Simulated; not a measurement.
Q: The mean radii <r> (bohr) of the occupied orbitals of an atom or ion are listed with their occupations. Method: Dirac Kohn-Sham, exchange-only PBE, spin-unpolarised, spherical densities, finite nucleus; Fermi nuclear charge, rms radius of each element as measured or else 0.836 A^(1/3) + 0.57 fm; computed with a radial shooting solver on a logarithmic mesh with Libxc functionals.

orbital  occ.      <r>
1s1/2       2  0.01323
2s1/2       2  0.05453
2p1/2       2  0.04398
2p3/2       4  0.05439
3s1/2       2   0.1391
3p1/2       2   0.1301
3p3/2       4   0.1472
3d3/2       4   0.1262
3d5/2       5   0.1312

Name the element and its charge. Open shells, if any, fill j = l - 1/2 first.

A: Z = 94, plutonium, charge +67: Pu67+ in [Ar] 3d9. The 1s radius gives Z: for a bare nucleus <r> = (2 gamma + 1)/(2Z) with gamma = sqrt(1 - (Z/c)^2), 0.01306 bohr for Z = 94, and screening makes it slightly larger (0.01323 here). The occupations add up to 27, and the charge is Z minus that.

Run time: the calculation behind this needed 0.09 s of wall time on one thread (processor not recorded).
